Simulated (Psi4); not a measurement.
H8Al2N2, singlet, geometry from GFN2-xTB (such geometries of metal compounds can be far from the true shape), atoms displaced at random by about 0.08 Å a coordinate; PBE/STO-3G, gradient in Psi4.

Psi4 was given this input:
```
memory 2 GB

molecule {
0 1
Al    1.44443928    0.01000947   -0.06103198
Al   -1.48701197   -0.02960459   -0.00949585
N     0.07951790    1.31770634    0.20513723
H     0.02079802    2.13159272   -0.63860185
H     0.24710923    1.81655951    0.96097816
H     2.32429913   -0.07155324    1.09038751
H     2.10323185   -0.12639229   -1.57462084
N     0.06339940   -1.41912768    0.14782948
H    -0.15843119   -2.18630376   -0.45195203
H    -0.02564987   -1.63112743    1.09618868
H    -2.08718116    0.19598858    1.22944844
H    -2.07995229   -0.05553317   -1.46252329
symmetry c1
no_reorient
no_com
}

set {
  basis sto-3g
}

gradient('pbe')
print_variables()
```

What the program printed (banner, timings and long lists left out):

```
gradient() will perform analytic gradient computation.

   => Loading Basis Set <=

    Name: STO-3G
    Role: ORBITAL
    Keyword: BASIS

         ---------------------------------------------------------
                                   SCF
               by Justin Turney, Rob Parrish, Andy Simmonett
                          and Daniel G. A. Smith
                              RKS Reference
         ---------------------------------------------------------

  ==> Geometry <==

    Molecular point group: c1
    Full point group: C1

    Geometry (in Angstrom), charge = 0, multiplicity = 1:

       Center              X                  Y                   Z               Mass
    ------------   -----------------  -----------------  -----------------  -----------------
         AL           1.444439280000     0.010009470000    -0.061031980000    26.981538530000
         AL          -1.487011970000    -0.029604590000    -0.009495850000    26.981538530000
         N            0.079517900000     1.317706340000     0.205137230000    14.003074004430
         H            0.020798020000     2.131592720000    -0.638601850000     1.007825032230
         H            0.247109230000     1.816559510000     0.960978160000     1.007825032230
         H            2.324299130000    -0.071553240000     1.090387510000     1.007825032230
         H            2.103231850000    -0.126392290000    -1.574620840000     1.007825032230
         N            0.063399400000    -1.419127680000     0.147829480000    14.003074004430
         H           -0.158431190000    -2.186303760000    -0.451952030000     1.007825032230
         H           -0.025649870000    -1.631127430000     1.096188680000     1.007825032230
         H           -2.087181160000     0.195988580000     1.229448440000     1.007825032230
         H           -2.079952290000    -0.055533170000    -1.462523290000     1.007825032230

  Running in c1 symmetry.

  Rotational constants: A =      0.21322  B =      0.11545  C =      0.08309 [cm^-1]
  Rotational constants: A =   6392.09241  B =   3461.10048  C =   2490.93526 [MHz]
  Nuclear repulsion =  216.115556985478207

  Charge       = 0
  Multiplicity = 1
  Electrons    = 48
  Nalpha       = 24
  Nbeta        = 24

  ==> Algorithm <==

  SCF Algorithm Type is DF.
  DIIS enabled.
  MOM disabled.
  Fractional occupation disabled.
  Guess Type is SAD.
  Energy threshold   = 1.00e-08
  Density threshold  = 1.00e-08
  Integral threshold = 1.00e-12

  ==> Primary Basis <==

  Basis Set: STO-3G
    Blend: STO-3G
    Number of shells: 24
    Number of basis functions: 36
    Number of Cartesian functions: 36
    Spherical Harmonics?: true
    Max angular momentum: 1

  ==> DFT Potential <==

   => LibXC <=

    Version 7.1.2
    S. Lehtola, C. Steigemann, M. J. T. Oliveira, and M. A. L. Marques,  SoftwareX 7, 1–5 (2018) (10.1016/j.softx.2017.11.002)

   => Composite Functional: PBE <=

    PBE GGA Exchange-Correlation Functional

    J.P. Perdew et. al., Phys. Rev. Lett., 77(18), 3865-3868, 1996

    Deriv               =              1
    GGA                 =           TRUE
    Meta                =          FALSE

    Exchange Hybrid     =          FALSE
    MP2 Hybrid          =          FALSE

   => Exchange Functionals <=

    1.0000     XC_GGA_X_PBE

   => Correlation Functionals <=

    1.0000     XC_GGA_C_PBE

   => LibXC Density Thresholds  <==

    XC_GGA_C_PBE:  1.00E-12
    XC_GGA_X_PBE:  1.00E-15

   => Molecular Quadrature <=

    Radial Scheme          =       TREUTLER
    Pruning Scheme         =           NONE
    Nuclear Scheme         =       TREUTLER

    Blocking Scheme        =         OCTREE
    BS radius alpha        =              1
    Pruning alpha          =              1
    Radial Points          =             75
    Spherical Points       =            302
    Total Points           =         253946
    Total Blocks           =           1944
    Max Points             =            256
[...]
  @DF-RKS Final Energy:  -591.51418274877301
    Total Energy =                       -591.5141827487730097
[...]
         H            2.103231850000    -0.126392290000    -1.574620840000     1.007825032230
         N            0.063399400000    -1.419127680000     0.147829480000    14.003074004430
         H           -0.158431190000    -2.186303760000    -0.451952030000     1.007825032230
         H           -0.025649870000    -1.631127430000     1.096188680000     1.007825032230
         H           -2.087181160000     0.195988580000     1.229448440000     1.007825032230
         H           -2.079952290000    -0.055533170000    -1.462523290000     1.007825032230

  Nuclear repulsion =  216.115556985478207

  ==> Basis Set <==

  Basis Set: STO-3G
    Blend: STO-3G
    Number of shells: 24
    Number of basis functions: 36
    Number of Cartesian functions: 36
    Spherical Harmonics?: true
    Max angular momentum: 1

  ==> DFJKGrad: Density-Fitted SCF Gradients <==

    Gradient:                    1
    J tasked:                  Yes
    K tasked:                   No
    wK tasked:                  No
    Integrals threads:           1
    Schwarz Cutoff:          1E-12
    Fitting Condition:       1E-10

   => Auxiliary Basis Set <=

  Basis Set: (STO-3G AUX)
    Blend: DEF2-UNIVERSAL-JKFIT
    Number of shells: 174
    Number of basis functions: 554
    Number of Cartesian functions: 656
    Spherical Harmonics?: true
    Max angular momentum: 4

  ==> DFT Potential <==

   => LibXC <=

    Version 7.1.2
    S. Lehtola, C. Steigemann, M. J. T. Oliveira, and M. A. L. Marques,  SoftwareX 7, 1–5 (2018) (10.1016/j.softx.2017.11.002)

   => Composite Functional: PBE <=

    PBE GGA Exchange-Correlation Functional

    J.P. Perdew et. al., Phys. Rev. Lett., 77(18), 3865-3868, 1996

    Deriv               =              1
    GGA                 =           TRUE
    Meta                =          FALSE

    Exchange Hybrid     =          FALSE
    MP2 Hybrid          =          FALSE

   => Exchange Functionals <=

    1.0000     XC_GGA_X_PBE

   => Correlation Functionals <=

    1.0000     XC_GGA_C_PBE

   => LibXC Density Thresholds  <==

    XC_GGA_C_PBE:  1.00E-12
    XC_GGA_X_PBE:  1.00E-15

   => Molecular Quadrature <=

    Radial Scheme          =       TREUTLER
    Pruning Scheme         =           NONE
    Nuclear Scheme         =       TREUTLER

    Blocking Scheme        =         OCTREE
    BS radius alpha        =              1
    Pruning alpha          =              1
    Radial Points          =             75
    Spherical Points       =            302
    Total Points           =         253946
    Total Blocks           =           1944
    Max Points             =            256
    Max Functions          =             35
    Weights Tolerance      =       1.00E-15

  -Total Gradient:
     Atom            X                  Y                   Z
    ------   -----------------  -----------------  -----------------
       1        0.009540638897     0.031639602007     0.065351311614
       2       -0.083534775984     0.002138696474     0.054211262816
       3        0.047476691517     0.063153244672     0.221720301456
       4       -0.006979456239     0.051660520334    -0.053690211145
       5       -0.020013294549    -0.094532422141    -0.149192681842
       6       -0.015295045417    -0.001638817096    -0.024291485954
       7        0.021462867236    -0.008490177311    -0.040362948821
       8        0.014514963829    -0.128928613663     0.051867372907
       9        0.001023773542     0.046778847128     0.023138291223
      10        0.003903161401     0.039913190495    -0.076233419022
      11        0.035240822546    -0.000267381387    -0.050542059936
      12       -0.007456281890    -0.001398648233    -0.021991607148

  Variable Map:
  ----------------------------------------------------------------------------
[...]
  Array Variable Map:
  ----------------------------------------------------------------------------
[...]
[...]
```
